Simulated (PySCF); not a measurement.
C$_{4}$H$_{12}$BN (SMILES CCBN(C)C), singlet, at a GFN2-xTB geometry. Base run: DF-PBE/def2-SV(P) (PySCF).

Input for PySCF:
```python
from pyscf import gto, scf, dft

mol = gto.M(
    atom='''
B    -0.42243983    0.30923452   -0.77763066
H    -1.37777381    0.69758194   -1.34170126
C     0.56424852   -0.71499789   -1.50494203
C     0.23498170   -2.16866904   -1.14058819
H     1.61466027   -0.52991651   -1.26602074
H     0.47879354   -0.61601447   -2.58930964
H    -0.79010512   -2.40359354   -1.41920796
H     0.33835471   -2.33304997   -0.06979035
H     0.89672178   -2.86204751   -1.65856953
N    -0.22921185    0.74471938    0.51985054
C     0.86601422    0.36789061    1.38444170
C    -1.13180390    1.65015631    1.19576672
H     1.41252796    1.25651039    1.71806607
H     0.49052754   -0.15011567    2.27339413
H     1.55306597   -0.28985300    0.86298166
H    -1.54411892    1.18157020    2.09561749
H    -0.60583554    2.56141400    1.49959035
H    -1.95077934    1.92202606    0.53607999
''',
    basis='def2-sv(p)',
    verbose=4,
    max_memory=1800,
)

mf = dft.RKS(mol)
mf.xc = 'pbe'
mf = mf.density_fit(auxbasis='def2-universal-jkfit')
mf.kernel()
```

The job was repeated with other settings on one machine. Differences are taken from the largest basis of the def2 family in the series, which isn't the basis-set limit (def2-TZVPP: -239.025626 Eh). The cheapest run took around 8 core-seconds (rough).

| setting | basis functions | cost, times the cheapest (rough) | difference in total energy (mEh) |
|---|---|---|---|
| def2-SV(P) | 108 | 1 | 295.00 |
| def2-SVP | 144 | 1 | 267.39 |
| def2-TZVP | 258 | 3 | 4.15 |
| def2-TZVPP | 354 | 4 | reference |

Times come from a shared machine, hold the start-up and are rough. Total energies converge more slowly with the basis than energy differences do.
